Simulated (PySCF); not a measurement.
Choosing a molecule for a target property.

All species are isolated and taken at one optimised geometry, non-relativistic unless stated; the electronic structure was computed with PySCF and density fitting.

The conformers computed, where there is a choice (atom-mapped SMILES and torsion angles):
- `[CH:1]#[C:2][C@@H:3]([SiH3:4])[SiH2:5]/[CH:6]=[CH:7]\[CH2:8][F:9]`: C2–C3–Si5–C6 173°, C3–Si5–C6–C7 179°, C6–C7–C8–F9 1°
- `[CH3:1][C@@H:2]([Cl:3])[Si@@H:4]([PH2:5])[C:6]#[C:7][SiH3:8]`: C1–C2–Si4–P5 -52°, H–P5–Si4–C2 -80°, H–P5–Si4–C2 -173°
- `[CH2:1]=[CH:2]/[C:3](=[CH:4]/[SiH3:5])[Si@H:6]([PH2:7])[Cl:8]`: C1–C2–C3–C4 -158°, C2–C3–Si6–P7 -100°, H–P7–Si6–C3 73°, H–P7–Si6–C3 166°

(1) Wanted: dipole moment above 2.6 D (PBE0/pcSseg-1) and HOMO–LUMO gap below 6.8 eV (PBE0/pcSseg-1), at GFN2-xTB geometries. Which candidate meets both?
A. `C=C/C(=C/[SiH3])[Si@H](P)Cl`
B. `C[C@@H](Cl)[Si@@H](P)C#C[SiH3]`
C. `C#C[C@@H]([SiH3])[SiH2]/C=C\CF`
D. `CC#C[C@@H]1[Si@H](C)C[Si@@H]1F`

Answers

(1) C. Computed values:
| species | dipole moment | HOMO–LUMO gap |
| --- | --- | --- |
| CC#C[C@@H]1[Si@H](C)C[Si@@H]1F | 1.54 D | 6.86 eV |
| C[C@@H](Cl)[Si@@H](P)C#C[SiH3] | 2.07 D | 6.72 eV |
| C=C/C(=C/[SiH3])[Si@H](P)Cl | 2.22 D | 5.54 eV |
| C#C[C@@H]([SiH3])[SiH2]/C=C\CF | 2.98 D | 6.56 eV |

Cost: 4 timed runs behind this (PBE0/pcSseg-1 NMR shielding; inputs of 18 to 20 atoms) needed 47 to 89 s of wall time each, on one thread of Arm Neoverse N1 or Arm Neoverse V1. The hosts were shared with other jobs, which can slow a run.
